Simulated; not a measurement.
Reactions of `CO[SiH](O)C=O`.

Isolated molecules relaxed with PBE0-D4/def2-TZVP; ΔE leaves out vibrations. CCSD(T)/CBS is the MP2 limit (def2-TZVPP, def2-QZVPP) plus CCSD(T) − MP2 in def2-TZVPP, frozen cores. This one scheme is used for every species. For Ga outer-core shells are correlated without core-valence functions, which leaves a few kJ/mol of doubt a bond. Scalar relativity is left out up to krypton. Each species was taken in one conformer, which may not be the lowest.

Task: Order these by ΔE at CCSD(T)/CBS, lowest first. (An estimate is asked.)
A. `CO[SiH](O)C=O` + `CN[SiH2]O` → `CN[SiH](C)O` + `O=C[SiH](O)O`
B. `CO[SiH](O)C=O` + HCl → `O=C[SiH](O)Cl` + CH₃OH
C. `CO[SiH](O)C=O` → `COC=O` + `O[SiH]`
D. `CO[SiH](O)C=O` + `[CH3][GaH2]` → `CO[SiH](C)O` + `O=[CH][GaH2]`

Result: A (-1.11 eV), D (-0.03 eV), B (+0.06 eV), C (+2.45 eV).

Largest T1 diagnostic: 0.017, for `O=[CH][GaH2]`.

Wall-clock times of runs on species here: PBE0-D4/def2-TZVP vibrational analysis (10 runs), 1.5 s to 3.7 min each. They ran on 2 to 4 threads of various Arm Neoverse and Intel Xeon processors (where recorded). Some shared hosts; development build.
